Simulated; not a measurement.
Results of a calculation; reference values are marked as such.
Species: Ce3+. Configuration: [Xe] 5f1 (not the ground configuration).

Level of theory: scalar-relativistic Kohn-Sham, LDA (Slater exchange, Perdew-Wang correlation), spin-polarised, spherical densities, finite nucleus; open shells are filled with parallel spins first (spin-orbit coupling, left out, can overturn this in heavy ions); Fermi nuclear charge, rms radius 4.8771 fm (a radial shooting solver on a logarithmic mesh with Libxc functionals).

Energy parts (Ry):
| part | energy |
|---|---|
| total | -17702.4885 |
| kinetic | 18757.2221 |
| electron-nucleus | -42747.3240 |
| Hartree | 6690.1846 |
| exchange-correlation | -402.5712 |

Orbitals (lengths in bohr, moments of r in powers of bohr; r(max) is where P^2 peaks):
[
 {"orbital": "1s up", "occ.": "1", "eigenvalue (Ry)": "-2959.181", "<r^2>": "0.0008221", "r(max)": "0.01576"},
 {"orbital": "1s down", "occ.": "1", "eigenvalue (Ry)": "-2959.182", "<r^2>": "0.0008221", "r(max)": "0.01576"},
 {"orbital": "2s up", "occ.": "1", "eigenvalue (Ry)": "-476.2217", "<r^2>": "0.01308", "r(max)": "0.08915"},
 {"orbital": "2s down", "occ.": "1", "eigenvalue (Ry)": "-476.2217", "<r^2>": "0.01308", "r(max)": "0.08915"},
 {"orbital": "2p up", "occ.": "3", "eigenvalue (Ry)": "-427.0327", "<r^2>": "0.01042", "r(max)": "0.07169"},
 {"orbital": "2p down", "occ.": "3", "eigenvalue (Ry)": "-427.0328", "<r^2>": "0.01042", "r(max)": "0.07169"},
 {"orbital": "3s up", "occ.": "1", "eigenvalue (Ry)": "-104.7506", "<r^2>": "0.08896", "r(max)": "0.2550"},
 {"orbital": "3s down", "occ.": "1", "eigenvalue (Ry)": "-104.7494", "<r^2>": "0.08896", "r(max)": "0.2550"},
 {"orbital": "3p up", "occ.": "3", "eigenvalue (Ry)": "-89.10138", "<r^2>": "0.08892", "r(max)": "0.2495"},
 {"orbital": "3p down", "occ.": "3", "eigenvalue (Ry)": "-89.10015", "<r^2>": "0.08892", "r(max)": "0.2495"},
 {"orbital": "3d up", "occ.": "5", "eigenvalue (Ry)": "-66.79643", "<r^2>": "0.07592", "r(max)": "0.2051"},
 {"orbital": "3d down", "occ.": "5", "eigenvalue (Ry)": "-66.79547", "<r^2>": "0.07591", "r(max)": "0.2051"},
 {"orbital": "4s up", "occ.": "1", "eigenvalue (Ry)": "-23.33684", "<r^2>": "0.4560", "r(max)": "0.5923"},
 {"orbital": "4s down", "occ.": "1", "eigenvalue (Ry)": "-23.33431", "<r^2>": "0.4560", "r(max)": "0.5923"},
 {"orbital": "4p up", "occ.": "3", "eigenvalue (Ry)": "-18.20352", "<r^2>": "0.5136", "r(max)": "0.6180"},
 {"orbital": "4p down", "occ.": "3", "eigenvalue (Ry)": "-18.20114", "<r^2>": "0.5136", "r(max)": "0.6180"},
 {"orbital": "4d up", "occ.": "5", "eigenvalue (Ry)": "-10.80225", "<r^2>": "0.6298", "r(max)": "0.6496"},
 {"orbital": "4d down", "occ.": "5", "eigenvalue (Ry)": "-10.80014", "<r^2>": "0.6298", "r(max)": "0.6496"},
 {"orbital": "4f up", "occ.": "0", "eigenvalue (Ry)": "-2.95687", "<r^2>": "1.173", "r(max)": "0.6869"},
 {"orbital": "4f down", "occ.": "0", "eigenvalue (Ry)": "-2.95427", "<r^2>": "1.168", "r(max)": "0.6869"},
 {"orbital": "5s up", "occ.": "1", "eigenvalue (Ry)": "-5.28542", "<r^2>": "2.389", "r(max)": "1.341"},
 {"orbital": "5s down", "occ.": "1", "eigenvalue (Ry)": "-5.28192", "<r^2>": "2.382", "r(max)": "1.341"},
 {"orbital": "5p up", "occ.": "3", "eigenvalue (Ry)": "-3.90638", "<r^2>": "3.067", "r(max)": "1.492"},
 {"orbital": "5p down", "occ.": "3", "eigenvalue (Ry)": "-3.89924", "<r^2>": "3.047", "r(max)": "1.491"},
 {"orbital": "5d up", "occ.": "0", "eigenvalue (Ry)": "-2.13011", "<r^2>": "5.424", "r(max)": "1.894"},
 {"orbital": "5d down", "occ.": "0", "eigenvalue (Ry)": "-2.10808", "<r^2>": "5.300", "r(max)": "1.884"},
 {"orbital": "5f up", "occ.": "1", "eigenvalue (Ry)": "-0.89691", "<r^2>": "19.18", "r(max)": "3.679"},
 {"orbital": "5f down", "occ.": "0", "eigenvalue (Ry)": "-0.84239", "<r^2>": "19.68", "r(max)": "3.643"},
 {"orbital": "6s up", "occ.": "0", "eigenvalue (Ry)": "-1.79047", "<r^2>": "11.57", "r(max)": "3.026"},
 {"orbital": "6s down", "occ.": "0", "eigenvalue (Ry)": "-1.73712", "<r^2>": "11.43", "r(max)": "2.998"},
 {"orbital": "6p up", "occ.": "0", "eigenvalue (Ry)": "-1.42511", "<r^2>": "15.45", "r(max)": "3.514"},
 {"orbital": "6p down", "occ.": "0", "eigenvalue (Ry)": "-1.36659", "<r^2>": "15.47", "r(max)": "3.490"}
]

The highest occupied level is 5f up at -12.203 eV. The configuration is held as typed, so some empty levels lie below it. Summed over all electrons, <r^2> = 54.14 bohr^2, which gives a Langevin (diamagnetic) susceptibility term of -42.9 x 10^-6 cm^3/mol. The electron density at the nucleus is 3.961e+05 e/bohr^3 (large components only). Spin moment in Bohr magnetons: 1.

Run on one thread of a shared host, so times are rough (AMD EPYC 7R43 64-Core Processor): 0.24 s of CPU time, 0.24 s wall, 15 iterations on 2259 mesh points.
